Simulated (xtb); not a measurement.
xtb input (GFN2-xTB):

```bash
xtb mol.xyz --gfn 2 --ohess tight --chrg 0 --uhf 0
```
mol.xyz:
```
4

Hf     0.03697176    -0.40513614     0.03170454
O      0.02527425    -2.17151011    -0.04084657
O      0.72870261     1.35852336    -0.00925392
O     -0.75931100     1.33073524     0.03983896
```

Output:

```
           -------------------------------------------------
          |                Calculation Setup                |
           -------------------------------------------------

           -------------------------------------------------
          |                 G F N 2 - x T B                 |
           -------------------------------------------------

        Reference                      10.1021/acs.jctc.8b01176
      * Hamiltonian:
        H0-scaling (s, p, d)           1.850000    2.230000    2.230000
        zeta-weighting                 0.500000
      * Dispersion:
        s8                             2.700000
        a1                             0.520000
        a2                             5.000000
        s9                             5.000000
      * Repulsion:
        kExp                           1.500000    1.000000
        rExp                           1.000000
      * Coulomb:
        alpha                          2.000000
        third order                    shell-resolved
        anisotropic                    true
        a3                             3.000000
        a5                             4.000000
        cn-shift                       1.200000
        cn-exp                         4.000000
        max-rad                        5.000000

          ...................................................
          :                      SETUP                      :
          :.................................................:
          :  # basis functions                  22          :
          :  # atomic orbitals                  21          :
          :  # shells                            9          :
          :  # electrons                        22          :
          :  max. iterations                   250          :
          :  Hamiltonian                  GFN2-xTB          :
          :  restarted?                      false          :
          :  GBSA solvation                  false          :
          :  PC potential                    false          :
          :  electronic temp.          300.0000000     K    :
          :  accuracy                    1.0000000          :
          :  -> integral cutoff          0.2500000E+02      :
          :  -> integral neglect         0.1000000E-07      :
          :  -> SCF convergence          0.1000000E-05 Eh   :
          :  -> wf. convergence          0.1000000E-03 e    :
          :  Broyden damping             0.4000000          :
          :  net charge                          0          :
          :  unpaired electrons                  0          :
          ...................................................

 iter      E             dE          RMSdq      gap      omega  full diag
   1      2.2225059  0.222251E+01  0.496E+01    0.86       0.0  T
   2    -10.3364305 -0.125589E+02  0.374E+01    5.62       1.0  T
   3    -11.2627897 -0.926359E+00  0.242E+01    5.23       1.0  T
   4    -12.1996380 -0.936848E+00  0.254E+01    4.85       1.0  T
   5    -12.1431029  0.565351E-01  0.245E+01    4.90       1.0  T
   6    -10.0229692  0.212013E+01  0.395E+01    0.65       1.0  T
[...]
 q only:        2.009       0.021      -7.660       0.254      -2.205       5.651
  q+dip:       -0.375      -0.053      -9.342       0.629      -3.480       9.717
   full:        2.717       0.010     -12.635       0.493      -4.083       9.918

           -------------------------------------------------
          |                Geometry Summary                 |
           -------------------------------------------------

      molecular mass/u    :      226.4831935
   center of mass at/Å    :        0.0350437      -0.2460222       0.4663532
  moments of inertia/u·Å² :        0.4431780E+02   0.1231898E+03   0.1324915E+03
rotational constants/cm⁻¹ :        0.3803806E+00   0.1368428E+00   0.1272356E+00

 * 4 selected distances

     #   Z          #   Z                                           value/Å
     1  72 Hf       2   8 O                                       1.7725142
     1  72 Hf       3   8 O                                       1.8529771 (max)
     1  72 Hf       4   8 O                                       1.8529330
     3   8 O        4   8 O                                       1.4793866 (min)

 * 2 distinct bonds (by element types)

   Z      Z             #   av. dist./Å        max./Å        min./Å
   8 O    8 O           1     1.4793866     1.4793866     1.4793866
   8 O   72 Hf          3     1.8261414     1.8529771     1.7725142

           -------------------------------------------------
          |               Frequency Printout                |
           -------------------------------------------------
 projected vibrational frequencies (cm⁻¹)
eigval :       -0.00    -0.00    -0.00     0.00     0.00     0.00
eigval :      117.62   134.91   502.17   537.57   720.27   906.75
 reduced masses (amu)
   1: 40.56   2:127.40   3:137.80   4:137.87   5: 48.17   6: 20.17   7: 23.76   8: 38.12
   9: 37.70  10: 20.64  11: 31.10  12: 16.15
 IR intensities (km·mol⁻¹)
   1: 33.97   2:  6.56   3:  4.48   4:  2.01   5:  4.09   6: 25.40   7: 21.46   8: 56.99
   9: 39.82  10:  5.13  11: 19.34  12:  9.94
 Raman intensities (Ä⁴*amu⁻¹)
   1:  0.00   2:  0.00   3:  0.00   4:  0.00   5:  0.00   6:  0.00   7:  0.00   8:  0.00
   9:  0.00  10:  0.00  11:  0.00  12:  0.00
 output can be read by thermo (or use thermo option).
 writing <g98.out> molden fake output.
 recommended (thermochemical) frequency scaling factor: 1.0
           -------------------------------------------------
          |             Thermodynamic Functions             |
           -------------------------------------------------

cs  symmetry found (for desy threshold:  0.10E+00) used in thermo

          ...................................................
Note: The following floating-point exceptions are signalling: IEEE_DENORMAL
normal termination of xtb
          :                      SETUP                      :
          :.................................................:
          :  # frequencies                           6      :
          :  # imaginary freq.                       0      :
          :  linear?                             false      :
          :  only rotor calc.                    false      :
          :  symmetry                               cs      :
          :  rotational number                       1      :
          :  scaling factor                  1.0000000      :
          :  rotor cutoff                   50.0000000 cm⁻¹ :
          :  imag. cutoff                  -20.0000000 cm⁻¹ :
          :.................................................:

    mode    ω/cm⁻¹     T·S(HO)/kcal·mol⁻¹    T·S(FR)/kcal·mol⁻¹   T·S(vib)
   ------------------------------------------------------------------------
       1    117.62    -0.93592 ( 96.84%)    -0.80271 (  3.16%)    -0.93171
       2    134.91    -0.85714 ( 98.15%)    -0.76214 (  1.85%)    -0.85538
   ------------------------------------------------------------------------

   temp. (K)  partition function   enthalpy   heat capacity  entropy
                                   cal/mol     cal/K/mol   cal/K/mol   J/K/mol
 298.15  VIB   5.98                 1223.094      7.500      7.636
         ROT  0.650E+05              888.752      2.981     25.003
         INT  0.389E+06             2111.846     10.481     32.639
         TR   0.330E+28             1481.254      4.968     42.136
         TOT                        3593.1003    15.4495    74.7752   312.8593

       T/K    H(0)-H(T)+PV         H(T)/Eh          T*S/Eh         G(T)/Eh
   ------------------------------------------------------------------------
    298.15    0.572597E-02    0.123766E-01    0.355281E-01   -0.231515E-01
   ------------------------------------------------------------------------

         :::::::::::::::::::::::::::::::::::::::::::::::::::::
         ::                  THERMODYNAMIC                  ::
         :::::::::::::::::::::::::::::::::::::::::::::::::::::
         :: total free energy         -13.590670144327 Eh   ::
         ::.................................................::
         :: total energy              -13.567518655594 Eh   ::
         :: zero point energy           0.006650630904 Eh   ::
         :: G(RRHO) w/o ZPVE           -0.029802119636 Eh   ::
         :: G(RRHO) contrib.           -0.023151488733 Eh   ::
         :::::::::::::::::::::::::::::::::::::::::::::::::::::

optimized geometry written to: xtbopt.xyz

           -------------------------------------------------
          | TOTAL ENERGY              -13.567518655594 Eh   |
          | TOTAL ENTHALPY            -13.555142054817 Eh   |
          | TOTAL FREE ENERGY         -13.590670144327 Eh   |
          | GRADIENT NORM               0.000039720990 Eh/α |
          | HOMO-LUMO GAP               2.459753559580 eV   |
           -------------------------------------------------

------------------------------------------------------------------------
------------------------------------------------------------------------
 total:
 SCF:
 ANC optimizer:
 analytical hessian:
```
